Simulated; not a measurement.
All-electron atom: Fr II in [Hg] 6p5.5 5f0.5 (fractional occupations, a model configuration). All-electron calculation, Dirac Kohn-Sham, BP86, spin-unpolarised, spherical densities, finite nucleus; open shells are shared between the two j in proportion to 2j + 1; Fermi nuclear charge, rms radius 5.6951 fm. Program: a radial shooting solver on a logarithmic mesh with Libxc functionals.

X-ray form factor f0, the Fourier transform of the density (f0(0) = 86):

sin(theta)/lambda (1/angstrom)  f0 (electrons)
0.05                                    84.502
0.1                                     81.471
0.15                                    77.436
0.2                                     73.082
0.25                                    68.888
0.3                                     65.026
0.4                                     58.248
0.5                                     52.400
0.6                                     47.295
0.8                                     39.087
1                                       32.889
1.25                                    26.824
1.5                                     22.139
2                                       16.397

Cost: the run behind this took 0.49 s (wall time) on one thread (processor not recorded).
